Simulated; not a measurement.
Reactions of C₄H₈Si (`CCC1=C[SiH2]1`).

Gas-phase electronic energies from the program, PBE0-D4/def2-TZVP geometries. CCSD(T)/CBS adds triple-zeta CCSD(T) − MP2 to the extrapolated MP2 energy (def2 sets, frozen cores). This one scheme is used for every species. Functionals use def2-TZVPP. For Br, Ga outer-core shells are correlated without core-valence functions, which leaves a few kJ/mol of doubt a bond. Scalar relativity is left out up to krypton. One conformer a species, not always the lowest.

```
                                                        reaction  CCSD(T)/CBS(def2) (kJ/mol)
                  `CCC1=C[SiH2]1` + HBr → `BrC1=C[SiH2]1` + `CC`                          24
               `CCC1=C[SiH2]1` + `OCF` → `FCOC1=C[SiH2]1` + `CC`                          35
`CCC1=C[SiH2]1` + `[NH2][GaH2]` → `CC[NH][GaH2]` + `C1=C[SiH2]1`                          52
       `CCC1=C[SiH2]1` + `CCB(C)O` → `CCB(O)CC` + `CC1=C[SiH2]1`                           ?
               `CCC1=C[SiH2]1` + `NCF` → `CNCF` + `CC1=C[SiH2]1`                          32
```

Question: Fill in the missing values. (Estimate.)

Answer: Computed: `CCC1=C[SiH2]1` + `CCB(C)O` → `CCB(O)CC` + `CC1=C[SiH2]1`: +18.5 kJ/mol.

Largest T1 diagnostic: 0.014, for `[NH2][GaH2]`.

Wall-clock times of runs on species here (2 to 17 atoms): PBE0-D4/def2-TZVPP single point (14 runs), 0.45 to 6 s each; CCSD(T)/def2-TZVPP single point (14 runs), 0.89 s to 7.4 min each. They ran on 2 to 8 threads of various AMD EPYC, Arm Neoverse and Intel Xeon processors (where recorded). Some hosts were shared, and the program was a development build.
